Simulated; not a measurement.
Results of a calculation; reference values are marked as such.
All-electron atom: Bk2+ in [Rn] 5f9. Level of theory: scalar-relativistic Kohn-Sham, PBE, spin-polarised, spherical densities, finite nucleus; open shells are filled with parallel spins first (spin-orbit coupling, left out, can overturn this in heavy ions); Fermi nuclear charge, rms radius 5.82 fm (estimated from 0.836 A^(1/3) + 0.57 fm) (a radial shooting solver on a logarithmic mesh with Libxc functionals).

Unscreened Slater integrals over Kohn-Sham orbitals (cm^-1). They are taken over the spin-up orbitals.

integral    value
F0(5f,5f)  166340
F2(5f,5f)   81459
F4(5f,5f)   52800
F6(5f,5f)   38629
F0(5f,6p)  133550
F2(5f,6p)   59109
G2(5f,6p)   39848
G4(5f,6p)   29130
F0(5f,6s)  154970
G3(5f,6s)   49032
F0(6p,6p)  118930
F2(6p,6p)   64931
F0(6p,6s)  130750
G1(6p,6s)   80125
F0(6s,6s)  148830

Derived for the open shells (J is the average intra-shell exchange parameter used in DFT+U). 5f: F4/F2 = 0.648, F6/F2 = 0.474, J = (286 F2 + 195 F4 + 250 F6)/6435 = 6721 cm^-1.

The run behind this took 0.33 s on one thread (processor not recorded).
